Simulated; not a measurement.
Other settings, tried on trans-[Co(NH3)2(acac)2]+ (C₁₀H₂₀CoN₂O₄⁺).

```yaml
crystal:
  periodic: [false, false, false]
  atoms:
    - {symbol: Co, position_ang: [-0.000070, 0.000111, -0.000803]}
    - {symbol: N, position_ang: [-0.125778, -0.134971, 1.937291]}
    - {symbol: H, position_ang: [-0.834582, -0.813766, 2.231908]}
    - {symbol: H, position_ang: [-0.375204, 0.773201, 2.338946]}
    - {symbol: H, position_ang: [0.773420, -0.430106, 2.327777]}
    - {symbol: N, position_ang: [0.126172, 0.134404, -1.938923]}
    - {symbol: H, position_ang: [0.829654, 0.818579, -2.233627]}
    - {symbol: H, position_ang: [-0.774741, 0.421701, -2.331312]}
    - {symbol: H, position_ang: [0.383415, -0.772383, -2.338522]}
    - {symbol: O, position_ang: [1.877610, -0.111664, 0.108963]}
    - {symbol: C, position_ang: [2.682286, 0.876870, -0.015615]}
    - {symbol: C, position_ang: [4.136262, 0.507550, -0.015569]}
    - {symbol: C, position_ang: [2.287776, 2.222445, -0.134265]}
    - {symbol: C, position_ang: [0.955067, 2.655527, -0.005779]}
    - {symbol: C, position_ang: [0.628685, 4.119693, 0.007326]}
    - {symbol: O, position_ang: [-0.055934, 1.879442, 0.120689]}
    - {symbol: H, position_ang: [4.790354, 1.383315, -0.108009]}
    - {symbol: H, position_ang: [4.374877, -0.033495, 0.914126]}
    - {symbol: H, position_ang: [4.336004, -0.192618, -0.842935]}
    - {symbol: H, position_ang: [3.066276, 2.979035, -0.239940]}
    - {symbol: H, position_ang: [1.521850, 4.748286, -0.093988]}
    - {symbol: H, position_ang: [0.108734, 4.368617, 0.946289]}
    - {symbol: H, position_ang: [-0.077364, 4.344668, -0.808293]}
    - {symbol: O, position_ang: [-1.877586, 0.111845, -0.111155]}
    - {symbol: C, position_ang: [-2.682305, -0.876507, 0.016502]}
    - {symbol: C, position_ang: [-4.136271, -0.507353, 0.013505]}
    - {symbol: C, position_ang: [-2.287619, -2.221699, 0.138723]}
    - {symbol: C, position_ang: [-0.955374, -2.655203, 0.006268]}
    - {symbol: C, position_ang: [-0.629093, -4.119403, -0.003597]}
    - {symbol: O, position_ang: [0.055593, -1.879324, -0.122599]}
    - {symbol: H, position_ang: [-4.789591, -1.379853, 0.135948]}
    - {symbol: H, position_ang: [-4.331768, 0.219488, 0.818085]}
    - {symbol: H, position_ang: [-4.379909, 0.002509, -0.932427]}
    - {symbol: H, position_ang: [-3.066062, -2.978090, 0.247213]}
    - {symbol: H, position_ang: [-1.521395, -4.747626, 0.107686]}
    - {symbol: H, position_ang: [0.084288, -4.341254, 0.806464]}
    - {symbol: H, position_ang: [-0.117674, -4.371971, -0.946340]}
basis:
  gaussian: {orbitals: cc-pVDZ, final_grid: {core_spheres: 5, valence_spheres: 4, degree: 11}}
total_charge: 1
hamiltonian: {xc: {name: PBEsol}}
scf: {omitted_lower_state_checks: [starts]}
```

```sh
$ dft run in.yaml --threads 2 --pin off --events-out ev --progress --plain --max-ram 22528MiB --backend cuda --devices 0, --max-vram 18GiB
```

Output, abridged:

```
Functional definition: PBEsol
4397 factors; their error is unknown
mean field evaluation 1: about -59303.0187 eV, gradient 1.4e2 eV
mean field evaluation 2: about -58853.0532 eV, gradient 4.8e2 eV
mean field evaluation 4: about -59271.2649 eV, gradient 2.4e2 eV
mean field evaluation 8: about -59344.2578 eV, gradient 1.6e0 eV
mean field -59344.26524164 eV, -2180.8615226426 hartree, gradient 2.7e-5 eV, S^2 0.000000; 0 other end points of the search recorded, 0 dependent functions left out
reference -59344.26528332 eV, -2180.8615241743 hartree; 76, 76 occupied and 291, 291 virtual orbitals, 4397 factors
Total energy: -59344.26528332 eV, -2180.8615241743 hartree
Checks for a lower state left out: starts
```

Run time 3.3 s (2 threads of AMD EPYC 7R13 on a shared host and a share (18 GiB) of an NVIDIA H100 80GB HBM3), peak host memory 1 GiB.

The restricted singlet is unstable towards broken spin symmetry in Hartree–Fock (as tested in another run); at RKS PBEsol/cc-pVDZ this wasn't settled.
